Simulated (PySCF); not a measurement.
Constitutional and geometric isomers with formula CH4B2O. Isolated molecules, 0 K electronic values unless said otherwise. One relaxed conformer stands for each flexible species; it need not be the lowest. Strings in code marks are SMILES.

Quantity: electronic energy of isomers of CH4B2O relative to `BCB=O`, in eV.

Case: `BB1CO1`. Geometry of `BB1CO1` (neutral, multiplicity 1, Å):

```xyz
8

B      1.6550     0.0179     0.0075
B      0.0369    -0.0436     0.2659
C     -1.4192     0.0189    -0.2135
O     -0.9378    -0.2053     1.1747
H      2.2477     1.0516     0.0369
H      2.2709    -0.9564    -0.2960
H     -1.9373     0.9636    -0.3379
H     -1.9163    -0.8466    -0.6376
```

Task: Estimate the electronic energy of isomers of CH4B2O relative to `BCB=O` that B3LYP/3-21G // B3LYP-D3(BJ)/def2-TZVP (PySCF) returns for this input.

Result: 2.67 eV.
